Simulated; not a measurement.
Values are calculated unless marked as measured or tabulated.
The astatine ion At2+, 83 electrons, occupied as [Hg] 6p3. Level of theory: scalar-relativistic Kohn-Sham, PBE, spin-polarised, spherical densities, finite nucleus; open shells are filled with parallel spins first (spin-orbit coupling, left out, can overturn this in heavy ions); Fermi nuclear charge, rms radius 5.5391 fm; hard spherical wall at 15 bohr (a radial shooting solver on a logarithmic mesh with Libxc functionals).

Unscreened Slater integrals over Kohn-Sham orbitals (hartree). They are taken over the spin-up orbitals. Empty in this configuration: 7s.

integral,value
"F0(6p,6p)",0.38437
"F2(6p,6p)",0.21142
"F0(6p,6s)",0.42058
"G1(6p,6s)",0.26389
"F0(6p,5d)",0.46941
"F2(6p,5d)",0.15269
"G1(6p,5d)",0.054095
"G3(6p,5d)",0.047981
"F0(6p,5p)",0.48166
"F2(6p,5p)",0.12145
"G0(6p,5p)",0.020731
"G2(6p,5p)",0.028269
"F0(6p,7s)",0.24984
"G1(6p,7s)",0.030616
"F0(6s,6s)",0.47536
"F0(6s,5d)",0.56077
"G2(6s,5d)",0.10983
"F0(6s,5p)",0.58148
"G1(6s,5p)",0.046721
"F0(6s,7s)",0.25801
"G0(6s,7s)",0.014040
"F0(5d,5d)",0.80339
"F2(5d,5d)",0.42303
"F4(5d,5d)",0.28461
"F0(5d,5p)",0.88517
"F2(5d,5p)",0.45404
"G1(5d,5p)",0.55850
"G3(5d,5p)",0.34946
"F0(5d,7s)",0.27197
"G2(5d,7s)",0.013801
"F0(5p,5p)",1.0037
"F2(5p,5p)",0.54214
"F0(5p,7s)",0.27583
"G1(5p,7s)",0.0077324
"F0(7s,7s)",0.20879

Derived for the open shells (J is the average intra-shell exchange parameter used in DFT+U). 6p: J = F2/5 = 0.04228 hartree.

Time and hardware: the run behind this took 0.3 s of wall time on one thread (processor not recorded).
